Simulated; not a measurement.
Ideal-gas functions of `N#C[SiH2]P` at 500 K and 1 bar, from a frequency run at PBE0-D4/def2-TZVP.

Molar mass 89.11 g/mol, point group C1 (symmetry number 1), electronic degeneracy 1, moments of inertia 52.352, 221.998, 264.612 u Å². Harmonic wavenumbers (cm⁻¹, unscaled): 99, 135, 262, 333, 453, 459, 601, 674, 691, 760, 831, 934, 1087, 2246, 2258, 2331, 2401, 2416.

Use S(trans) = R[1.5 ln M + 2.5 ln T − 1.1517]; rotational temperatures θ = 24.2544 K / I; S(rot) = R[ln(√π/σ · √(T³/θAθBθC)) + 1.5]; for each mode x = 1.438777 ν̃/T, S = R[x/(eˣ − 1) − ln(1 − e⁻ˣ)] and H = RT x/(eˣ − 1); 1 cm⁻¹ = 0.0119627 kJ/mol; R = 8.31446 J/(mol·K).

Task: By hand: the entropy, in J/(mol·K).

Result: Translation 175.6. Rotation: θ = 0.4633, 0.1093, 0.0917 K, giving 117.1. Vibration, mode by mode: 18.78, 16.23, 10.86, 8.98, 6.68, 6.58, 4.72, 4.00, 3.85, 3.29, 2.80, 2.22, 1.56, 0.10, 0.09, 0.08, 0.07, 0.06, in all 90.9. Electronic 0.0. Sum 383.6 J/(mol·K).

Task: By hand: H − E and G − E in kJ/mol, counted from the electronic energy.

Result: Zero-point energy ½ × 18971 × 0.0119627 = 113.5; thermal vibration 24.2; translation, rotation and pV give 4 RT = 16.6. H − E = 154.3 kJ/mol, and G − E = 154.3 − 500 × 383.6/1000 = -37.5 kJ/mol.

Vibration gives 24 % of the entropy, 35.0 J/(mol·K) of it from the modes under 150 cm⁻¹: soft modes count most, and the harmonic formula is weakest for them. The sum counts one conformer and one mirror image; others add a mixing term.

Wall-clock times of runs on this molecule (8 atoms): PBE0-D4/def2-TZVP relaxation, 36 s; PBE0-D4/def2-TZVP vibrational analysis, 1.8 min. They ran on 2 threads of Arm Neoverse V1. The hosts were shared, so the times are rough. The program was a development build.
